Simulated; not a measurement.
```yaml
crystal:
  periodic: [false, false, false]
  atoms:
    - {symbol: Si, position_ang: [0.219753, -0.192764, 0.688153]}
    - {symbol: C, position_ang: [0.186262, -0.483865, 2.511025]}
    - {symbol: H, position_ang: [0.810829, -1.359907, 2.776054]}
    - {symbol: H, position_ang: [-0.857406, -0.674479, 2.828433]}
    - {symbol: H, position_ang: [0.579618, 0.409896, 3.031577]}
    - {symbol: O, position_ang: [1.786959, 0.029094, 0.035151]}
    - {symbol: C, position_ang: [2.569890, 1.052189, 0.482661]}
    - {symbol: C, position_ang: [3.869658, 1.136926, -0.273990]}
    - {symbol: O, position_ang: [2.224760, 1.791761, 1.385258]}
    - {symbol: H, position_ang: [4.500305, 1.938794, 0.146527]}
    - {symbol: H, position_ang: [3.660624, 1.339155, -1.343776]}
    - {symbol: H, position_ang: [4.398499, 0.164314, -0.230351]}
    - {symbol: O, position_ang: [-0.633132, 1.182877, 0.147343]}
    - {symbol: C, position_ang: [-1.994590, 1.140062, 0.152661]}
    - {symbol: C, position_ang: [-2.599302, 2.275382, -0.623638]}
    - {symbol: O, position_ang: [-2.607595, 0.244819, 0.708367]}
    - {symbol: H, position_ang: [-3.688882, 2.316529, -0.454357]}
    - {symbol: H, position_ang: [-2.394570, 2.093079, -1.698940]}
    - {symbol: H, position_ang: [-2.117686, 3.235249, -0.355856]}
    - {symbol: O, position_ang: [-0.299343, -1.620919, -0.070947]}
    - {symbol: C, position_ang: [-0.866987, -1.716913, -1.311434]}
    - {symbol: C, position_ang: [-1.347477, -3.119636, -1.580197]}
    - {symbol: O, position_ang: [-0.976774, -0.773967, -2.067323]}
    - {symbol: H, position_ang: [-1.679398, -3.211649, -2.628546]}
    - {symbol: H, position_ang: [-2.194269, -3.342515, -0.899378]}
    - {symbol: H, position_ang: [-0.549758, -3.853490, -1.354467]}
basis:
  gaussian: {orbitals: def2-TZVP}
magnetization: {spin_polarized: true, initial_magnetization: 2}
hamiltonian: {xc: pbe0, dispersion: d4}
scf: {omitted_lower_state_checks: [starts]}
output: {orbitals: {seedname: orbitals}}
```

```sh
$ dft run in.yaml --threads 4 --pin off --events-out ev --progress --plain --max-ram 6963MiB
```

Q: Does this run fit into the memory that it is given?

A: No. It has 512 basis functions, and the program plans for 8 GiB where 7 GiB are given.

Time and hardware: the PBE0-D4/def2-TZVP single point behind this (26 atoms in its input) lasted 14 s of wall time on 4 threads of Arm Neoverse V1. The host was shared with other jobs. The program was a development build.
